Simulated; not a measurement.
Question: Charge is removed step by step from the 3s1/2 level of neutral bromine, starting from [Ar] 3d10 4s2 4p5. All-electron calculation, Dirac Kohn-Sham, PBE, spin-unpolarised, spherical densities, point nucleus; open shells fill j = l - 1/2 first. Program: a radial shooting solver on a logarithmic mesh with Libxc functionals. At the starting occupation the eigenvalue is -237.92 eV. Estimate the energy to remove one whole electron from this level, the eigenvalue at the end, and how far E(n) bends from a straight line.

Answer: Delta-SCF 250.17 eV; final eigenvalue -262.88 eV; the deviation from the straight line is -3.123 eV at 0.5 electron removed, the largest on the grid computed. Slater's transition state (half an electron removed) gives 250.06 eV. Integrating minus the eigenvalue over the occupation (Janak's theorem) gives 250.17 eV. The mean slope of the eigenvalue, de/dn, is 25.0 eV per electron.

Cost: 11 timed runs behind this took 0.09 to 0.1 s of wall time each (median 0.1 s), on one thread (processor not recorded).
